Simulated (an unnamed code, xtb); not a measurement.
# Isomers of CH5Cl2FGeSi in order of energy

9 gas-phase structures of CH5Cl2FGeSi, found in a search over its isomers (lower ones may exist). Each was relaxed with GFN2-xTB; where two conformers were screened, the lower at r2SCAN-D4/def2-SVP is listed:

A. `[CH3][Ge@H]([Cl])[Si@H](F)Cl`, a singlet
B. `C[Si@@H](Cl)[Ge@H]([F])[Cl]`, a singlet
C. `[CH3][Ge@@H]([Cl])[Si@H](F)Cl`, a singlet
D. `[CH3][Ge]([Cl])([Cl])[SiH2]F`, a singlet
E. `C[Si@](F)(Cl)[GeH2][Cl]`, a singlet
F. `C[Si@H](F)[GeH]([Cl])[Cl]`, a singlet
G. `[CH3][Ge@]([F])([Cl])[SiH2]Cl`, a singlet
H. `F[SiH2][CH2][GeH]([Cl])[Cl]`, a singlet
I. `C[SiH2][Ge]([F])([Cl])[Cl]`, a singlet

Question: Which do you expect lowest at r2SCAN-D4/def2-SVP, and how would the others follow?

Answer: Calculated order at r2SCAN-D4/def2-SVP: E (0.0), C (5.7), A (5.8), F (6.0), D (9.8), H (10.7), B (16.9), I (18.0), G (19.4) kcal/mol. Less than 1 kcal/mol parts C and A; A and F; D and H, so the order within those pairs means little.

Energies above the lowest of each column, in kcal/mol; the last columns are at PBE0-D3(BJ)/def2-SVP geometries and were run for some of them only (a dash: not run or not comparable):

| structure | GFN2-xTB | HF/STO-3G | r2SCAN-D4/def2-SVP | PBE0-D3(BJ)/def2-SVP | CCSD(T)/def2-SVP + ΔMP2/def2-TZVPP |
| --- | --- | --- | --- | --- | --- |
| E | 15.3 | 0.0 | 0.0 | 0.0 | 0.0 |
| C | 10.5 | 5.6 | 5.7 | 5.5 | 3.7 |
| A | 10.7 | 5.3 | 5.8 | 5.7 | 3.8 |
| F | 3.7 | 2.7 | 6.0 | 6.6 | – |
| D | 0.0 | 4.7 | 9.8 | – | – |
| H | 11.2 | 10.8 | 10.7 | – | – |
| B | 16.1 | 17.7 | 16.9 | – | – |
| I | 7.4 | 15.0 | 18.0 | – | – |
| G | 12.9 | 18.0 | 19.4 | – | – |

CCSD(T)/def2-SVP + ΔMP2/def2-TZVPP puts E lowest of those it was run on; GFN2-xTB picks D. Flexible structures stand in one conformer each, not always the lowest. Frequencies (PBE0-D3(BJ)/def2-SVP) were run for A, C, E alone. ΔMP2 is the change of the MP2 energy from the smaller to the larger basis.

Over these structures GFN2-xTB departs from r2SCAN-D4/def2-SVP by 6.1 kcal/mol on average once a common shift is removed. The r2SCAN-D4/def2-SVP energy: about 1.9 s on a shared host (unnamed code, xtb 6.7.1).

Hardware for the timed runs behind this: 2 threads of AMD EPYC 9R45 (Zen 5). The machines were shared with other jobs. The unnamed code was a development build.
